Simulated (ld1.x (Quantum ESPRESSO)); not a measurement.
radon (Rn), ultrasoft: configuration errors across variants

ld1.x (Quantum ESPRESSO) 7.5 input, shortened:

```
&input
   title='Rn', zed=86., rel=1, dft='PW91', iswitch=3,
   config='[Xe] 4f14 5d10 6s2 6p5'
 /
 &inputp
   pseudotype=3, tm=.true., lloc=-2, rcloc=1.20,
   nlcc=.true., new_core_ps=.true., rcore=1.10
 /
6
5S  1  0   2.00   0.00  1.20  1.55  0.0
6S  2  0   2.00   0.00  1.20  1.55  0.0
5P  2  1   6.00   0.00  1.10  1.30  0.0
6P  3  1   5.00   0.00  1.10  1.30  0.0
5D  3  2  10.00   0.00  1.45  1.85  0.0
5D  3  2   0.00  -3.50  1.45  1.85  0.0
 &test
   configts(1)='5s2 5p6 5d10 6s2 6p5'
 /
```

All-electron excitation energies from the reference (eV): (1) 5s2 5p6 5d10 6s2 6p6 -11.806; (2) 5s2 5p6 5d10 6s2 6p4 20.449; (3) 5s2 5p6 5d10 6s2 6p3 50.236.

The overlap operator is not positive definite (basis up to 400 Ry) in “base”, “wave 5d channel at -3.5 Ry: rcut 1.45, rcutus 1.85 bohr becomes 5d channel at -3.96 Ry: rcut 1.45, rcutus 1.85 bohr”, “wave 5d channel at -3.5 Ry: rcut 1.45, rcutus 1.85 bohr becomes 5d channel at -3.89 Ry: rcut 1.45, rcutus 1.85 bohr”, “wave 5d channel at -3.5 Ry: rcut 1.45, rcutus 1.85 bohr becomes 5d channel at -3.7 Ry: rcut 1.45, rcutus 1.85 bohr”. Such files are unfit for use, however small their errors in these radial tests.

Tests that are not counted but printed errors over 1 eV. “wave 5d channel at -3.5 Ry: rcut 1.45, rcutus 1.85 bohr becomes 5d channel at -3.7 Ry: rcut 1.45, rcutus 1.85 bohr”: 5s2 5p6 5d10 6s2 6p5.5 (solver errors, printed error -5114 eV); 5s2 5p6 5d9 6s2 6p6 (solver errors, printed error -4531 eV); 2 more.

4 further variants failed, have other tests or too few solved ones, and are left out.

The file “base” misses its own reference levels by 9.1 eV. The file “wave 5d channel at -3.5 Ry: rcut 1.45, rcutus 1.85 bohr becomes 5d channel at -3.96 Ry: rcut 1.45, rcutus 1.85 bohr” misses its own reference levels by 8.9 eV. The file “wave 5d channel at -3.5 Ry: rcut 1.45, rcutus 1.85 bohr becomes 5d channel at -3.89 Ry: rcut 1.45, rcutus 1.85 bohr” misses its own reference levels by 8.9 eV. The file “wave 5d channel at -3.5 Ry: rcut 1.45, rcutus 1.85 bohr becomes 5d channel at -3.7 Ry: rcut 1.45, rcutus 1.85 bohr” misses its own reference levels by 9.0 eV.

Errors AE − PS in meV (a dash: test not solved or not reliable):

| change | (1) | (2) | (3) | bound ghosts |
| --- | --- | --- | --- | --- |
| base | -721 | +1554 | +4064 | not determined (overlap not positive) |
| wave 5d channel at -3.5 Ry: rcut 1.45, rcutus 1.85 bohr becomes 5d channel at -3.96 Ry: rcut 1.45, rcutus 1.85 bohr | -724 | +1558 | +4072 | not determined (overlap not positive) |
| wave 5d channel at -3.5 Ry: rcut 1.45, rcutus 1.85 bohr becomes 5d channel at -3.89 Ry: rcut 1.45, rcutus 1.85 bohr | -724 | +1558 | +4071 | not determined (overlap not positive) |
| wave 5d channel at -3.5 Ry: rcut 1.45, rcutus 1.85 bohr becomes 5d channel at -3.7 Ry: rcut 1.45, rcutus 1.85 bohr | -722 | +1556 | +4068 | not determined (overlap not positive) |

Q: Give the same row for: wave 5d channel at -3.5 Ry: rcut 1.45, rcutus 1.85 bohr becomes 5d channel at 1.39 Ry: rcut 1.45, rcutus 1.85 bohr.

A: -707, +1556, +4090; bound ghosts: not determined (overlap not positive). Its overlap operator is not positive definite in a basis up to 400 Ry (lowest eigenvalue p -0.35), so the file is unfit for use: the generalised eigenproblem breaks down once the basis is large enough, and its test numbers describe a broken file.

Run times: 4 timed runs behind this needed 6 to 12 s of wall time each, on one thread (processor not recorded).
